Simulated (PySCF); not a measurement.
All of these have the formula C5H10Se. Method used: TDDFT B3LYP/def2-SVPD, vertical, gas phase, core orbitals frozen in the response in PySCF 2.14.0, density-fitted response routines. Geometries: PBE0-D3(BJ)/def2-SVP; one conformer of each isolated species. Triplets are in the Tamm–Dancoff approximation. Relativistic effects are left out although some hold elements past zinc.

A. `CCC1C[Se]C1`
B. `C[C@@H]1CC[Se]C1`
C. `C=C[C@H]([SeH])CC`
D. `C[Se]CC1CC1`

Lowest singlet levels (six at most, fewer where fewer were computed) with oscillator strengths:

1. 267 nm (f 0.002); 255 nm (f 0.010); 214 nm (f 0.040); 200 nm (f 0.075); 198 nm (f 0.003); 193 nm (f 0.022); T1 4.19 eV
2. 287 nm (f 0.000); 240 nm (f 0.006); 232 nm (f 0.039); 220 nm (f 0.020); 206 nm (f 0.000); 199 nm (f 0.010); T1 3.91 eV
3. 323 nm (f 0.000); 243 nm (f 0.017); 229 nm (f 0.028); 216 nm (f 0.033); 201 nm (f 0.030); 200 nm (f 0.008); T1 3.40 eV
4. 270 nm (f 0.000); 230 nm (f 0.047); 228 nm (f 0.005); 213 nm (f 0.026); 199 nm (f 0.003); 196 nm (f 0.012); T1 4.22 eV

Question: Match each spectrum to its molecule.

Answer: 1 = C, 2 = B, 3 = A, 4 = D.
- A: S1 at 3.84 eV, HOMO→LUMO (99%); Löwdin shares by element: HOMO selenium 74%, carbon 18% or more; LUMO selenium 61%, carbon 24% or more (atoms not listed hold the other 15%); HOMO -5.80 and LUMO -0.71 eV.
- B: S1 at 4.31 eV, HOMO→LUMO (96%); Löwdin shares by element: HOMO selenium 73%, carbon 19% or more; LUMO selenium 60%, carbon 17% or more (atoms not listed hold the other 23%); HOMO -5.68 and LUMO -0.19 eV.
- C: S1 at 4.64 eV, HOMO→LUMO (77%), HOMO→LUMO+1 (21%); Löwdin shares by element: HOMO selenium 78%, carbon 9% or more, hydrogen 7% or more; LUMO carbon 55% or more, selenium 25% (atoms not listed hold the other 19%); HOMO -6.28 and LUMO -0.67 eV.
- D: S1 at 4.60 eV, HOMO→LUMO (97%); Löwdin shares by element: HOMO selenium 72%, carbon 18% or more; LUMO selenium 60%, carbon 17% or more (atoms not listed hold the other 23%); HOMO -5.77 and LUMO -0.06 eV.
C and D have S1 within 0.04 eV of each other; their strongest listed levels stand at 6.21 eV (f 0.075) and 5.39 eV (f 0.047).

Timing: 4 timed runs behind this (TDDFT B3LYP/def2-SVPD; inputs of 16 atoms) took 68 s to 2 min of wall time each, on one thread (processor not recorded).
